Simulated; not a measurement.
# What each rung costs, and what it gives

Saddle point of CH4AlCl2F, singlet (CH₃AlCl₂ ([CH3][Al]([Cl])[Cl]) + HF → AlCl₂F ([F][Al]([Cl])[Cl]) + CH₄; bonds formed: C2–H5; dative contacts that become bonds: Al1–F6; bonds broken: Al1–C2, H5–F6), PBE0-D4/def2-TZVP structure:

Al1  (-0.090, -0.984, 0.298)
C2  (-0.281, 0.998, -0.124)
Cl3  (-1.268, -2.275, -0.847)
Cl4  (0.260, -1.460, 2.302)
H5  (1.037, 0.224, -0.557)
F6  (1.562, -0.701, -0.574)
H7  (-0.456, 1.457, 0.852)
H8  (-1.189, 1.058, -0.729)
H9  (0.425, 1.683, -0.622)
(Å)

Barriers are electronic and count from the start structure reached by relaxing down the imaginary mode.

Program: an electronic-structure code. Basis: as named in each row. Cores are frozen in the correlated methods. B3LYP uses VWN-RPA correlation. Extrapolation: Hartree–Fock as exp(−7.88 √X), correlation as X^−2.97.

Times are rough, for one single point on 4 threads of a shared host (Arm Neoverse V1).

The estimate by CCSD(T) at an estimated basis limit (MP2 extrapolated from triple and quadruple zeta, plus CCSD(T) − MP2 in triple zeta) is 0.310 eV.

```
      method       basis  time (s)  barrier (eV)  method less estimate
          HF      STO-3G   under 1         1.311                 1.001
      PBE-D4      STO-3G   under 1         0.129                -0.181
       SPW92    def2-SVP   under 1        -0.188                -0.498
      PBE-D4    def2-SVP   under 1         0.020                -0.290
    B3LYP-D4       6-31G   under 1         0.462                 0.152
     PBE0-D4    def2-SVP         1         0.151                -0.159
       SPW92  def2-TZVPP         1        -0.100                -0.410
     BLYP-D4  def2-TZVPP         2         0.195                -0.115
      PBE-D4  def2-TZVPP         2         0.097                -0.213
    B3LYP-D4  def2-TZVPP         3         0.258                -0.052
    BHLYP-D4  def2-TZVPP         3         0.376                 0.066
     CCSD(T)    def2-SVP         4         0.337                 0.027
CAM-B3LYP-D4  def2-TZVPP         4         0.250                -0.060
     PBE0-D4  def2-TZVPP         4         0.194                -0.116
   r2SCAN-D4  def2-TZVPP         5         0.139                -0.171
     wB97M-V    def2-SVP         6         0.211                -0.099
  RPA on PBE  def2-TZVPP         6         0.306                -0.004
  r2SCAN0-D4  def2-TZVPP         6         0.216                -0.094
      B2PLYP  def2-TZVPP         6         0.282                -0.028
    PBE-QIDH  def2-TZVPP         6         0.258                -0.052
     wB97X-V  def2-TZVPP         8         0.268                -0.042
      B97M-V  def2-TZVPP        10         0.292                -0.018
     wB97M-V  def2-TZVPP        10         0.273                -0.037
         MP2  def2-QZVPP        19         0.264                -0.046
     CCSD(T)  def2-TZVPP       140         0.312                 0.002
```

All methods are single points on the PBE0-D4 structures; a negative value means that the method puts the saddle structure below the start.

T1 diagnostic: at most 0.010.

Labels in which every atom is bracketed show which atoms are joined, not bond orders.
